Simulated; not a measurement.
The astatine ion At4+, configuration [Xe] 4f14 5d10 6s1.5 6p1 7s0.5 (fractional occupations, a model configuration). Calculated with a radial shooting solver on a logarithmic mesh with Libxc functionals: scalar-relativistic Kohn-Sham, HCTH/407, spin-polarised, spherical densities, finite nucleus; open shells are filled with parallel spins first (spin-orbit coupling, left out, can overturn this in heavy ions); Fermi nuclear charge, rms radius 5.5391 fm.

Unscreened Slater integrals over Kohn-Sham orbitals (hartree). They are taken over the spin-up orbitals.

| integral | value |
|---|---|
| F0(7s,7s) | 0.24877 |
| F0(7s,6p) | 0.29342 |
| G1(7s,6p) | 0.035701 |
| F0(7s,6s) | 0.30275 |
| G0(7s,6s) | 0.018319 |
| F0(7s,5d) | 0.32159 |
| G2(7s,5d) | 0.018956 |
| F0(6p,6p) | 0.42264 |
| F2(6p,6p) | 0.23370 |
| F0(6p,6s) | 0.45569 |
| G1(6p,6s) | 0.29095 |
| F0(6p,5d) | 0.50971 |
| F2(6p,5d) | 0.17761 |
| G1(6p,5d) | 0.062710 |
| G3(6p,5d) | 0.057246 |
| F0(6s,6s) | 0.50290 |
| F0(6s,5d) | 0.58772 |
| G2(6s,5d) | 0.11712 |
| F0(5d,5d) | 0.81683 |
| F2(5d,5d) | 0.43213 |
| F4(5d,5d) | 0.29156 |

Derived for the open shells (J is the average intra-shell exchange parameter used in DFT+U). 6p: J = F2/5 = 0.04674 hartree.

Cost: the calculation behind this took 0.43 s on one thread of Intel Xeon Platinum 8488C. The host was shared with other jobs.
